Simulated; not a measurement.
Two members of one family (Series Ta(S)X3), computed with an electronic-structure code in the gas phase; def2 core potentials for Ta, no spin–orbit coupling. The two geometries come from different levels. Binding counts from free atoms in the multiplicity of their measured ground term, without zero-point energy. Names give formal oxidation states. A dash marks a value that wasn't run or was left out as unsound. The structures are stationary points that may keep the symmetry of their start. Remarks come from the PBE and PBE0 runs and from stability tests at other levels; not every state was tested. HOMO above LUMO (over both spins in singlets and doublets, within one spin in higher multiplets; at PBE or PBE0), or a gap under 0.15 eV within one spin, warns that the state may not be the lowest or that an electron is smeared out.

First: TaS(OSiH3)3 (singlet, charge 0, r2SCAN-D4/def2-SVP geometry).

```xyz
17

Ta    0.1504   -0.1027   -0.2523
S     1.2222   -0.8355   -2.0114
O    -1.3957    0.8330   -0.8384
Si   -2.5195    1.4709   -1.9096
H    -2.0375    1.2834   -3.3063
H    -2.6834    2.9218   -1.6108
H    -3.8162    0.7654   -1.7104
O     1.3059    1.0570    0.7115
Si    2.7059    1.9131    1.0654
H     3.7631    1.5698    0.0735
H     3.1484    1.5458    2.4388
H     2.3965    3.3701    1.0070
O    -0.3367   -1.5953    0.8151
Si   -0.4494   -3.2055    1.2771
H     0.1822   -4.0658    0.2381
H    -1.8890   -3.5530    1.4315
H     0.2528   -3.3725    2.5812
```

```
              level  HOMO (eV)  LUMO (eV)  gap (eV)  vertical IE (eV)  vertical triplet (eV)  binding per atom (eV)
    PBE-D4/def2-SVP      -6.12      -1.85      4.27                 –                      –                   3.93
   PBE-D4/def2-TZVP      -6.15      -1.94      4.21              8.90                   4.11                   3.95
r2SCAN-D4/def2-TZVP      -6.43      -1.82      4.61                 –                   4.05                   3.95
   PBE0-D4/def2-SVP      -7.30      -1.08      6.22                 –                      –                   3.83
  PBE0-D4/def2-TZVP      -7.29      -1.13      6.16              9.06                   3.90                   3.86
```

Metal–donor distances: 1 × S 2.19 Å, 3 × O 1.90 Å. Remarks: gap within one spin near zero at PBE or PBE0 (+1 doublet).

Second: TaS(NMe2)3 (singlet, charge 0, PBE-D4/def2-SVP geometry).

Cartesian coordinates in Å:
```
Ta -0.736 0.057 -0.509
S -2.547 0.182 -1.767
N 0.624 1.418 -1.066
C 2.037 1.229 -0.788
C 0.356 2.624 -1.837
H 2.637 1.153 -1.726
H 2.216 0.300 -0.208
H 2.456 2.079 -0.196
H -0.726 2.722 -2.041
H 0.694 3.536 -1.287
H 0.893 2.610 -2.815
N 0.113 -1.753 -0.654
C 0.955 -2.280 0.405
C -0.083 -2.698 -1.744
H 0.523 -3.207 0.854
H 1.079 -1.544 1.227
H 1.974 -2.538 0.028
H -0.744 -2.266 -2.520
H 0.888 -2.969 -2.223
H -0.550 -3.646 -1.382
N -1.173 0.374 1.420
C -2.487 0.216 2.028
C -0.176 0.865 2.354
H -2.458 -0.519 2.866
H -3.221 -0.139 1.280
H -2.860 1.181 2.446
H 0.814 0.982 1.866
H -0.457 1.861 2.773
H -0.044 0.169 3.218
```

Problem. What does the change do? Estimate second minus first.

Solution. 
| level | Δ HOMO (eV) | Δ LUMO (eV) | Δ gap (eV) | Δ vertical IE (eV) | Δ vertical triplet (eV) | Δ binding per atom (eV) |
| --- | --- | --- | --- | --- | --- | --- |
| PBE-D4/def2-SVP | 1.26 | 0.56 | -0.70 | – | – | 0.27 |
| PBE-D4/def2-TZVP | 1.19 | 0.50 | -0.68 | -1.77 | -0.53 | 0.23 |
| r2SCAN-D4/def2-TZVP | 1.25 | 0.51 | -0.74 | – | -0.39 | 0.13 |
| PBE0-D4/def2-SVP | 1.21 | 0.53 | -0.67 | – | – | 0.28 |
| PBE0-D4/def2-TZVP | 1.13 | 0.47 | -0.66 | -1.56 | -0.08 | 0.22 |

Metal–donor distances: 1 × S 2.21 Å, 3 × N 2.00 Å. Remarks: gap within one spin near zero at PBE or PBE0 (triplet).

Wall time of the runs: PBE-D4/def2-SVP single point (2 runs, 17 to 29 atoms), 4.1 to 11 s each on 2 threads, plus one NVIDIA H100 GPU for one of the runs; PBE0-D4/def2-SVP single point (2 runs, 17 to 29 atoms), 6.5 to 9.5 s each on 2 threads, plus one NVIDIA H100 GPU for one of the runs; PBE-D4/def2-TZVP single point (6 runs, 17 to 29 atoms), 7 to 18 s each on one NVIDIA H100 GPU, with 2 threads; r2SCAN-D4/def2-TZVP single point (4 runs, 17 to 29 atoms), 8 to 22 s each on one NVIDIA H100 GPU, with 2 threads; PBE0-D4/def2-TZVP single point (6 runs, 17 to 29 atoms), 9 to 26 s each on one NVIDIA H100 GPU, with 2 threads; r2SCAN-D4/def2-SVP relaxation (17 atoms), 55 s on one NVIDIA H100 GPU, with 2 threads; PBE-D4/def2-SVP relaxation (29 atoms), 1.8 min on one NVIDIA H100 GPU, with 2 threads. They ran on 2 threads of AMD EPYC 7R13, plus one NVIDIA H100 GPU for 20 of the runs. Launch command of the longest: `dft run in.yaml --threads 2 --pin off --events-out ev --progress --plain --max-ram 32768MiB --backend cuda --devices 0, --max-vram 18GiB`. This isn't a like-for-like benchmark. The hosts and some GPUs were shared, so the times are rough. The program was a development build.
